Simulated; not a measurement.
Species: the radon ion Rn3+. Configuration: [Hg] 6p3. All-electron calculation, scalar-relativistic Kohn-Sham, RPBE, spin-polarised, spherical densities, finite nucleus; open shells are filled with parallel spins first (spin-orbit coupling, left out, can overturn this in heavy ions); Fermi nuclear charge, rms radius 5.6915 fm. Program: a radial shooting solver on a logarithmic mesh with Libxc functionals.

Normalised radial functions P(r) = r R(r), r in bohr:

r	5p up	6s up	6p up
0.002581	0.0174	0.0839	0.0067
0.00404	0.0353	0.1004	0.0135
0.006323	0.0699	0.1062	0.0268
0.009897	0.1317	0.0862	0.0505
0.01549	0.2263	0.0229	0.0867
0.02405	0.3276	-0.0792	0.1254
0.03765	0.3403	-0.1601	0.1300
0.05892	0.0971	-0.0859	0.0364
0.09223	-0.3634	0.1544	-0.1399
0.1444	-0.4089	0.1798	-0.1535
0.2259	0.3889	-0.2230	0.1547
0.3536	0.6008	-0.1795	0.2096
0.5491	-0.6457	0.4315	-0.2832
0.8594	-1.2624	0.1085	-0.2853
1.345	-0.5556	-0.7892	0.4820
2.105	-0.0733	-0.7329	0.7977
3.295	-0.0020	-0.1910	0.3599
5.158	0.0000	-0.0117	0.0472

5p up: eigenvalue -159.05 eV, 3 radial nodes at r = 0.0652, 0.187, 0.450 bohr, <r> = 0.870 bohr, 90 % of the charge inside 1.25 bohr. 6s up: eigenvalue -51.806 eV, 5 radial nodes at r = 0.0173, 0.0702, 0.181, 0.402, 0.904 bohr, <r> = 1.78 bohr, 90 % of the charge inside 2.53 bohr. 6p up: eigenvalue -35.613 eV, 4 radial nodes at r = 0.0650, 0.186, 0.436, 1.03 bohr, <r> = 2.15 bohr, 90 % of the charge inside 3.07 bohr.

Run time: the run behind this needed 0.39 s of wall time on one thread (processor not recorded).
